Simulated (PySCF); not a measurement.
**Correlation energy of V⁺ (vanadium, charge +1)**

[Ar] 3d3 4s1, high-spin 5F determinant (an excited configuration). All numbers are calculated (PySCF 2.14, the non-relativistic Hamiltonian (point nucleus), in aug-cc-pVTZ (8s7p5d3f2g, 93 functions)). Frozen: [Ar]; 4 electrons correlated.

```csv
level,correlation energy (mhartree)
CCSD,-33.38
(T),-0.36
CCSD(T),-33.74
```

Diagnostics: T1 = 0.0075, D1 = 0.0145, largest double amplitude 0.021.

Cost of the coupled-cluster step: roughly 18 core-seconds, for 4 correlated electrons.

Iterations:

```
CC2 = 0
CCSD nocc = (np.int64(4), np.int64(0)), nmo = (84, 84)
frozen orbitals [[0, 1, 2, 3, 4, 5, 6, 7, 8], [0, 1, 2, 3, 4, 5, 6, 7, 8]]
max_cycle = 100
direct = 0
conv_tol = 1e-08
conv_tol_normt = 1e-06
diis_space = 8
diis_start_cycle = 0
Init t2, MP2 energy = -0.0279364217706447
Init E_corr(UCCSD) = -0.0279364217707025
cycle = 1  E_corr(UCCSD) = -0.0321113400899605  dE = -0.00417491832  norm(t1,t2) = 0.0202271
cycle = 2  E_corr(UCCSD) = -0.032969443328389  dE = -0.000858103238  norm(t1,t2) = 0.0079704
cycle = 3  E_corr(UCCSD) = -0.0333968300905374  dE = -0.000427386762  norm(t1,t2) = 0.00368705
cycle = 4  E_corr(UCCSD) = -0.0333618427346627  dE = 3.49873559e-05  norm(t1,t2) = 0.000795079
cycle = 5  E_corr(UCCSD) = -0.033377360698606  dE = -1.55179639e-05  norm(t1,t2) = 0.000288215
cycle = 6  E_corr(UCCSD) = -0.0333763309904389  dE = 1.02970817e-06  norm(t1,t2) = 5.68713e-05
cycle = 7  E_corr(UCCSD) = -0.0333764194807352  dE = -8.84902963e-08  norm(t1,t2) = 2.01436e-05
cycle = 8  E_corr(UCCSD) = -0.0333763400775647  dE = 7.94031705e-08  norm(t1,t2) = 6.56537e-06
cycle = 9  E_corr(UCCSD) = -0.0333763329945562  dE = 7.08300855e-09  norm(t1,t2) = 1.4458e-06
cycle = 10  E_corr(UCCSD) = -0.0333763389284019  dE = -5.93384578e-09  norm(t1,t2) = 4.21326e-07
UCCSD converged
E(UCCSD) = -942.7164487387844  E_corr = -0.03337633892840194
UCCSD(T) correction = -0.000362693892279433
```
